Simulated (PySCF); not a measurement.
Isomers of C5H16BNOSi. Theory: PySCF 2.14.0, PBE0-D3(BJ)/def2-SVP geometry optimisation, gas phase. One conformer each; no zero-point energy, no entropy. No frequencies were run at this level. Point groups hold within 0.08 Å.

Question: Rank from lowest to highest electronic energy at this level (kcal/mol).
A. `[CH3:1][N:2]([CH3:3])[BH:4][O:5][Si:6]([CH3:7])([CH3:8])[CH3:9]` with N2–B4–O5–Si6 180°
B. `[CH3:1][N+:2]1([CH3:3])[CH2:4][CH2:5][CH2:6][B@H-:7]1[O:8][SiH3:9]` with C6–B7–O8–Si9 -21°, C1–N2–C4–C5 164°, N2–C4–C5–C6 -31°, C4–C5–C6–B7 2°, C5–C6–B7–O8 -88°

Answer: A (0.0), B (49.4).

As drawn, the lower has an Si–C bond, which the higher lacks.

```json
{"SMILES": "CN(C)BO[Si](C)(C)C", "E (Eh)": "-643.76871", "E rel (kcal/mol)": "0.0", "dipole (D)": "0.17", "point group": "C1", "A, B, C (MHz)": "2322, 634.2, 597.0"}
{"SMILES": "C[N+]1(C)CCC[B@H-]1O[SiH3]", "E (Eh)": "-643.68995", "E rel (kcal/mol)": "49.4", "dipole (D)": "4.57", "point group": "C1", "A, B, C (MHz)": "2116, 1018, 855.0"}
```

Run times: two timed runs behind this (PBE0-D3(BJ)/def2-SVP geometry optimisation; inputs of 25 atoms) took 10 min of wall time each, on one thread of Arm Neoverse N1 or Intel Xeon at 2.7 GHz. The hosts were shared with other jobs, which can slow a run.
